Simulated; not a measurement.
The numbers below are computed, except where a source is named.
The plutonium ion Pu3+, 91 electrons, occupied as [Rn] 5f5 (the NIST ground configuration).

Code: a radial shooting solver on a logarithmic mesh with Libxc functionals. Model: Dirac Kohn-Sham, BLYP, spin-unpolarised, spherical densities, point nucleus; open shells fill j = l - 1/2 first.

Energy parts (hartree):
| part | energy |
|---|---|
| total | -29692.0329 |
| kinetic | 36902.8856 |
| electron-nucleus | -77047.4502 |
| Hartree | 10951.5757 |
| exchange-correlation | -499.0439 |

Orbitals (lengths in bohr, moments of r in powers of bohr; r(max) is where P^2 peaks):
| orbital | occ. | eigenvalue (hartree) | <r^4> | r(max) | <r> | <1/r> |
|---|---|---|---|---|---|---|
| 1s1/2 | 2 | -4488.544 | 1.739e-07 | 0.007793 | 0.01320 | 128.1 |
| 2s1/2 | 2 | -845.8635 | 0.00002335 | 0.04692 | 0.05462 | 32.51 |
| 2p1/2 | 2 | -815.9746 | 0.00001329 | 0.03330 | 0.04412 | 32.37 |
| 2p3/2 | 4 | -659.1992 | 0.00002605 | 0.04250 | 0.05463 | 23.36 |
| 3s1/2 | 2 | -215.6650 | 0.0008303 | 0.1326 | 0.1424 | 11.79 |
| 3p1/2 | 2 | -202.1311 | 0.0007023 | 0.1226 | 0.1336 | 11.67 |
| 3p3/2 | 4 | -165.8000 | 0.001146 | 0.1409 | 0.1525 | 9.287 |
| 3d3/2 | 4 | -144.6528 | 0.0007212 | 0.1081 | 0.1313 | 9.191 |
| 3d5/2 | 6 | -137.3773 | 0.0008285 | 0.1129 | 0.1369 | 8.722 |
| 4s1/2 | 2 | -56.31366 | 0.01668 | 0.2948 | 0.3089 | 5.052 |
| 4p1/2 | 2 | -50.18799 | 0.01691 | 0.2907 | 0.3069 | 4.935 |
| 4p3/2 | 4 | -40.61177 | 0.02632 | 0.3258 | 0.3440 | 4.116 |
| 4d3/2 | 4 | -30.94428 | 0.02727 | 0.3132 | 0.3398 | 3.938 |
| 4d5/2 | 6 | -29.19705 | 0.03077 | 0.3232 | 0.3508 | 3.773 |
| 4f5/2 | 6 | -16.47713 | 0.03160 | 0.2735 | 0.3380 | 3.515 |
| 4f7/2 | 8 | -16.01332 | 0.03349 | 0.2778 | 0.3433 | 3.453 |
| 5s1/2 | 2 | -13.32855 | 0.2929 | 0.6091 | 0.6395 | 2.257 |
| 5p1/2 | 2 | -10.91399 | 0.3490 | 0.6256 | 0.6637 | 2.142 |
| 5p3/2 | 4 | -8.58450 | 0.5489 | 0.6979 | 0.7432 | 1.836 |
| 5d3/2 | 4 | -5.06483 | 0.9098 | 0.7500 | 0.8270 | 1.615 |
| 5d5/2 | 6 | -4.71821 | 1.041 | 0.7735 | 0.8549 | 1.552 |
| 6s1/2 | 2 | -2.74138 | 6.886 | 1.289 | 1.403 | 0.9532 |
| 6p1/2 | 2 | -2.03194 | 10.88 | 1.402 | 1.559 | 0.8474 |
| 6p3/2 | 4 | -1.64289 | 18.69 | 1.596 | 1.784 | 0.7225 |
| 5f5/2 | 5 | -1.03813 | 8.263 | 0.9747 | 1.289 | 1.031 |
| 5f7/2 | 0 | -0.99681 | 9.281 | 0.9940 | 1.323 | 1.004 |

The highest occupied level is 5f5/2 at -28.249 eV. For comparison, the ionisation energy in NIST's Atomic Spectra Database is 35.0 eV (semi-empirical). In exact Kohn-Sham theory the highest level is minus the ionisation energy, but local and semilocal functionals leave it too shallow, through self-interaction and a potential that decays too fast; potentials with the right tail come closer.

Run on one thread of a shared host, so times are rough (Arm Neoverse N1): 0.28 s of CPU time, 0.28 s wall, 15 iterations on 2546 mesh points.

Beside tabulated values, note that spin-unpolarised runs miss the spin-polarisation part of the exchange energy of open shells.
